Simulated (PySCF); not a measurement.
# Radial density of Pa⁸¹⁺ (protactinium, charge +81)

BLYP, [Ne], closed-shell 1S. All numbers are calculated (PySCF 2.14, the spin-free X2C one-electron Hamiltonian (Gaussian nucleus), in an uncontracted even-tempered set (18 s from 68 bohr⁻², ratio 2.2; 13 p from 88 bohr⁻², ratio 2.2; 5 d from 340 bohr⁻², ratio 2.4; 5 f from 510 bohr⁻², ratio 2.4; 4 g from 760 bohr⁻², ratio 2.4)).

```tsv
r (bohr)	4πr²ρ (e/bohr)
0.0122	118.1
0.0206	100.9
0.0346	135.3
0.0582	116.2
0.0979	24.09
0.165	0.4571
0.277	0.0001834
```

Densities and radii are taken from the X2C orbitals without a picture-change correction, which distorts them close to the nucleus.

Spin-orbit coupling, which splits the p, d and f shells strongly at this Z, is absent.
